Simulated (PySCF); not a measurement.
GeO, charge -1, doublet, geometry from GFN2-xTB (a state made from the parent by changing its charge; the spin is typed, not shown lowest) (in this run its highest filled SCF level lies above zero, so its values depend strongly on the basis, on diffuse functions most of all); PySCF with BHANDHLYP/6-31G, TDA.

Starting point, a job that works:

Input for PySCF:
```python
from pyscf import gto, scf, dft, tdscf

mol = gto.Mole()
mol.atom = '''
    Ge   -0.00000000   -0.00000000   -0.34203869
    O     0.00000000    0.00000000    1.36815477
'''
mol.basis = '6-31g'
mol.charge = -1
mol.spin = 1
mol.verbose = 4
mol.build()

mf = dft.UKS(mol)
mf.xc = 'bhandhlyp'
mf.kernel()
td = mf.TDA()
td.nstates = 5
td.kernel()
td.analyze()
```

It converges to -2151.78578 Eh.

Edit:
```diff
 td = mf.TDA()
-td.nstates = 5
+td.nstate = 5
 td.kernel()
```

Question: Predict the outcome of the edited job.

Answer: td.nstate is no attribute, so the default of three states ran. The run ends without an error and gives excitation energies of 2.89, 2.89, 2.99 eV, where the correct input gives 2.89, 2.89, 2.99, 3.30, 3.69 eV.

Edit:
```diff
 td.nstates = 5
+td.analyze()
 td.kernel()
-td.analyze()
```

Question: What happens when this is run?

Answer: td.analyze() was called ahead of td.kernel(). The run stops with an error: `TypeError: unsupported operand type(s) for *: 'NoneType' and 'float'`.

Edit:
```diff
 mf.xc = 'bhandhlyp'
+mf.max_cycle = 2
 mf.kernel()
```

Question: What does the program do after this edit?

Answer: The response ran on an unconverged SCF. The run doesn't converge: `WARN: Ground state SCF is not converged`.
